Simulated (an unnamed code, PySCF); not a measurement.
C2H8N2Si2, SMILES [C@H]1([SiH3])[Si@@H](C=N1)N. Atoms are numbered in the order given.

```xyz
14

N      2.3721    -1.0045     0.6368
Si     0.9951    -0.5419    -0.2694
C      0.8534     1.0514    -1.2806
N     -0.1600     1.5166    -0.6386
C     -0.4102     0.5392     0.4554
Si    -2.1924    -0.0813     0.4804
H      2.7858    -1.9251     0.5718
H      2.9133    -0.3693     1.2090
H      0.5608    -1.7813    -0.9844
H      1.2521     1.5826    -2.1575
H     -0.1951     0.9991     1.4362
H     -2.3305    -1.1039     1.5648
H     -3.1664     1.0233     0.7332
H     -2.5221    -0.7262    -0.8277
```

Geometry optimised at PBE0-D3(BJ)/def2-SVP. The structure was generated by enumeration; whether it is a known compound was not checked. The values are those of a single conformer.

Two levels are set side by side: PBE-D3(BJ)/def2-SVP (unnamed code) and PBE0-D3(BJ)/def2-SVP (unnamed code). Each level has its own optimised geometry; the coordinates shown are those of the second. Frequencies come from the Hessian of PySCF at each geometry. Differences are taken from unrounded values.

```json
[
 {"quantity": "mean bond length (Å)", "PBE0-D3(BJ)": "1.457", "PBE-D3(BJ)": "1.468", "PBE-D3(BJ) minus PBE0-D3(BJ)": "0.012"},
 {"quantity": "bond N1–Si2 (Å)", "PBE0-D3(BJ)": "1.712", "PBE-D3(BJ)": "1.728", "PBE-D3(BJ) minus PBE0-D3(BJ)": "0.016"},
 {"quantity": "bond Si2–C3 (Å)", "PBE0-D3(BJ)": "1.892", "PBE-D3(BJ)": "1.909", "PBE-D3(BJ) minus PBE0-D3(BJ)": "0.016"},
 {"quantity": "bond Si2–C5 (Å)", "PBE0-D3(BJ)": "1.915", "PBE-D3(BJ)": "1.931", "PBE-D3(BJ) minus PBE0-D3(BJ)": "0.015"},
 {"quantity": "bond C3–N4 (Å)", "PBE0-D3(BJ)": "1.287", "PBE-D3(BJ)": "1.300", "PBE-D3(BJ) minus PBE0-D3(BJ)": "0.013"},
 {"quantity": "bond N4–C5 (Å)", "PBE0-D3(BJ)": "1.488", "PBE-D3(BJ)": "1.501", "PBE-D3(BJ) minus PBE0-D3(BJ)": "0.013"},
 {"quantity": "bond C5–Si6 (Å)", "PBE0-D3(BJ)": "1.887", "PBE-D3(BJ)": "1.899", "PBE-D3(BJ) minus PBE0-D3(BJ)": "0.012"},
 {"quantity": "bond N1–H7 (Å)", "PBE0-D3(BJ)": "1.011", "PBE-D3(BJ)": "1.021", "PBE-D3(BJ) minus PBE0-D3(BJ)": "0.009"},
 {"quantity": "bond N1–H8 (Å)", "PBE0-D3(BJ)": "1.012", "PBE-D3(BJ)": "1.021", "PBE-D3(BJ) minus PBE0-D3(BJ)": "0.009"},
 {"quantity": "bond Si2–H9 (Å)", "PBE0-D3(BJ)": "1.495", "PBE-D3(BJ)": "1.507", "PBE-D3(BJ) minus PBE0-D3(BJ)": "0.012"},
 {"quantity": "bond C3–H10 (Å)", "PBE0-D3(BJ)": "1.100", "PBE-D3(BJ)": "1.109", "PBE-D3(BJ) minus PBE0-D3(BJ)": "0.009"},
 {"quantity": "bond C5–H11 (Å)", "PBE0-D3(BJ)": "1.104", "PBE-D3(BJ)": "1.112", "PBE-D3(BJ) minus PBE0-D3(BJ)": "0.008"},
 {"quantity": "bond Si6–H12 (Å)", "PBE0-D3(BJ)": "1.497", "PBE-D3(BJ)": "1.507", "PBE-D3(BJ) minus PBE0-D3(BJ)": "0.010"},
 {"quantity": "bond Si6–H13 (Å)", "PBE0-D3(BJ)": "1.494", "PBE-D3(BJ)": "1.505", "PBE-D3(BJ) minus PBE0-D3(BJ)": "0.011"},
 {"quantity": "bond Si6–H14 (Å)", "PBE0-D3(BJ)": "1.495", "PBE-D3(BJ)": "1.505", "PBE-D3(BJ) minus PBE0-D3(BJ)": "0.010"},
 {"quantity": "highest harmonic wavenumber (cm⁻¹)", "PBE0-D3(BJ)": "3742", "PBE-D3(BJ)": "3616", "PBE-D3(BJ) minus PBE0-D3(BJ)": "-127"},
 {"quantity": "mean harmonic wavenumber (cm⁻¹)", "PBE0-D3(BJ)": "1188", "PBE-D3(BJ)": "1145", "PBE-D3(BJ) minus PBE0-D3(BJ)": "-43"},
 {"quantity": "zero-point energy (kcal/mol)", "PBE0-D3(BJ)": "61.15", "PBE-D3(BJ)": "58.95", "PBE-D3(BJ) minus PBE0-D3(BJ)": "-2.20"}
]
```

GGA bonds tend to be longer and softer than those of functionals with exact exchange. Differences between two approximate levels are no errors against the true value.
